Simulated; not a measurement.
C2H3FOSi can be A, `F[SiH]1C=CO1`, or B, `O[SiH]1C=C1F`.

Calculated with an electronic-structure code (gas phase, PBE0-D4/def2-TZVP geometries, no zero-point term in ΔE). CCSD(T)/CBS is the MP2 limit (def2-TZVPP, def2-QZVPP) plus CCSD(T) − MP2 in def2-TZVPP, frozen cores. DFT in def2-TZVPP. One conformer a species, not always the lowest.

(1) Which isomer does CCSD(T)/CBS put lower? Give the gap. (Estimate.)

(2) Give E(B) − E(A) in kJ/mol with PBE0-D4, BLYP-D4, MP2/def2-TZVPP, ωB97M-V, CCSD/def2-TZVPP, r2SCAN-D4, CCSD(T)/def2-SVP. (Best estimate.)

(3) Does the order hold for the free energy at 298.15 K (harmonic terms from PBE0-D4)? (An estimate is asked.)

Largest T1 diagnostic: 0.014.

Results:

(1) Computed: A, by 221.0 kJ/mol.

(2) The program gave: PBE0-D4 208.1, BLYP-D4 204.8, MP2/def2-TZVPP 223.7, ωB97M-V 214.5, CCSD/def2-TZVPP 221.5, r2SCAN-D4 212.1, CCSD(T)/def2-SVP 209.4. None reverses the order clearly.

(3) The calculation gave: Yes: G(B) − G(A) = +215.5 kJ/mol, for one conformer each.

From BLYP to BHLYP (50 % exact exchange), in def2-TZVPP and without D4, E(B) − E(A) moves by +17.5 kJ/mol. Leaving LDA and LC-ωPBE aside and taking each functional with its dispersion term where it has one, the values, not all of them listed here, spread over 21.3 kJ/mol, from PBE-D4 to BHLYP-D4. LDA lies +4.0 kJ/mol from PBE without D4.

Wall times of runs on species here (8 atoms): BLYP-D4/def2-TZVPP single point (2 runs), 2 to 2.8 s each; BHLYP-D4/def2-TZVPP single point (2 runs), 2.8 to 3.9 s each; wB97M-V/def2-TZVPP single point (2 runs), 11 to 15 s each; PBE0-D4/def2-TZVP vibrational analysis (2 runs), 1.8 to 2.5 min each. They ran on 2 threads of Arm Neoverse V1 or Arm Neoverse V2. The hosts were shared with other jobs. The program was a development build.
